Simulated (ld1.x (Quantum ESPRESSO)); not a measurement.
**LDA (PZ) PAW dataset for Mn (Z = 25), scalar-relativistic all-electron reference.**

Mn (Z = 25), PAW, made with ld1.x (Quantum ESPRESSO) 7.5 (LDA (PZ), scalar-relativistic). Core [Ar], reference 3d5 4s1 4p0 (charge +1). Waves: 4s (bound): rcut 1.75, rcutus 1.95 bohr; 4s channel at 1.3 Ry: rcut 1.75, rcutus 1.95 bohr; 4p (bound, empty): rcut 2.20, rcutus 2.60 bohr; 4p channel at -0.05 Ry: rcut 2.20, rcutus 2.60 bohr; 3d (bound): rcut 1.05, rcutus 1.40 bohr; 3d channel at 0.05 Ry: rcut 1.05, rcutus 1.40 bohr. Local part: all-electron potential smoothed inside 1.55 bohr (lloc = -1). Core correction: a·sin(br)/r model core, default radius (ld1.x builds one for every PAW set, though the input has nlcc=.false.). Augmentation charge: PSQ, inside the norm-conserving radii.

Task: Is a potential produced?

Result: No. ld1.x (Quantum ESPRESSO) 7.5 stopped with "run_pseudo: Errors in PS-KS equation": the pseudo-atom solver did not find the valence states with the expected number of nodes, which is the usual sign of a ghost state. Before that it printed "Warning: n=1, l=0 expected 0 nodes, found 1".

The calculation behind this lasted 0.61 s of wall time on one thread (processor not recorded).
